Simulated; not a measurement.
The structure below was handed to an optimiser as a first guess. Ga(Et)2, multiplicity 2.

```xyz
15

Ga     0.4651     0.9149     0.8566
C      1.8406    -0.7956     1.1406
C      1.1660    -2.0670     0.5093
H      2.0303    -1.0115     2.1379
H      2.7747    -0.6605     0.5755
H      0.9525    -1.9051    -0.5811
H      0.1593    -2.2231     1.0241
H      1.7903    -2.9242     0.6030
C     -1.3491     0.7386    -0.4141
C     -1.5643     2.1200    -1.0933
H     -2.2305     0.4612     0.1997
H     -1.1763    -0.0184    -1.1680
H     -0.7185     2.3687    -1.7629
H     -1.6529     2.9332    -0.3430
H     -2.4870     2.0688    -1.6843
```
Charge 0, spin multiplicity 2.

**Question.** Does this structure survive relaxation with PBE0/def2-TZVP, unrestricted as run, and what comes out?

**Answer.** After 16 energy evaluations the energy has fallen by 0.67 eV and the intended bonds are there, in a shape that is bent, 120°. The end point (Cs): very flat minimum (lowest mode 5i cm⁻¹; its symmetry is not resolved).

Final geometry:
Bonds (Å): Ga1–C2 2.014, Ga1–C9 2.012, C2–C3 1.524, C2–H4 1.096, C2–H5 1.095, C3–H6 1.093, C3–H7 1.093, C3–H8 1.096, C9–C10 1.520, C9–H11 1.098, C9–H12 1.098, C10–H13 1.093, C10–H14 1.093, C10–H15 1.095; angles (°): C2–Ga1–C9 119.5, Ga1–C2–C3 114.8, Ga1–C2–H4 106.6, Ga1–C2–H5 107.0, C3–C2–H4 111.2, C3–C2–H5 111.3, H4–C2–H5 105.4, C2–C3–H6 111.9, C2–C3–H7 111.9, C2–C3–H8 111.8, H6–C3–H7 106.9, H6–C3–H8 107.0, H7–C3–H8 107.0, Ga1–C9–C10 117.2, Ga1–C9–H11 105.4, Ga1–C9–H12 105.4, C10–C9–H11 111.2, C10–C9–H12 111.2, H11–C9–H12 105.6, C9–C10–H13 111.6, C9–C10–H14 111.6, C9–C10–H15 112.0, H13–C10–H14 106.8, H13–C10–H15 107.3, H14–C10–H15 107.3.

No other multiplicity that converged ends lower. At the end point <S²> = 0.75. Bonds are judged by distance (1.2 times the sum of covalent radii, 1.32 for bridging hydrogen, 1.5 where pieces are held stiffly; atoms across a flat four-ring of two O, N, S or halogen bridges, and doubly bridged s-block atoms, are not joined).
